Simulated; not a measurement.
Reaction (formal exchange of groups at a B–C bond): `BC[SiH2]CC` + `C[SiH](N)Cl` → `BC[SiH](N)Cl` + `CC[SiH2]C`

Calculated with an electronic-structure code (gas phase, PBE0-D4/def2-TZVP geometries, no zero-point term in ΔE). CBS: MP2 limit from def2 TZ/QZ plus the TZ coupled-cluster correction, frozen cores. Functionals use def2-TZVPP. One conformer a species, not always the lowest.

| level | ΔE (kJ/mol) | difference from CCSD(T)/CBS |
| --- | --- | --- |
| PBE-D4 | 6.7 | 1.2 |
| r2SCAN-D4 | 6.2 | 0.7 |
| PBE0-D4 | 6.0 | 0.5 |
| ωB97M-V | 5.4 | -0.1 |
| B2PLYP | 4.7 | -0.8 |
| PBE | 6.2 | 0.7 |
| r2SCAN | 6.0 | 0.5 |
| HF/def2-TZVPP | 2.2 | -3.3 |
| HF/def2-QZVPP | 2.5 | -3.0 |
| CCSD/CBS(def2) | 5.0 | -0.5 |
| CCSD(T)/CBS | 5.5 | 0 |

Largest T1 diagnostic among the species: 0.010.

CCSD(T)/CBS has its own doubt, a few kJ/mol and more with outer-core shells, so smaller differences from it don't rank the levels.

Wall times of runs on species here: CCSD(T)/def2-TZVPP single point (4 runs), 6 s to 21 min each. They ran on 2 to 4 threads of various AMD EPYC, Arm Neoverse and Intel Xeon processors, plus one NVIDIA H100 GPU for one of the runs. Shared hosts and GPUs; development build.
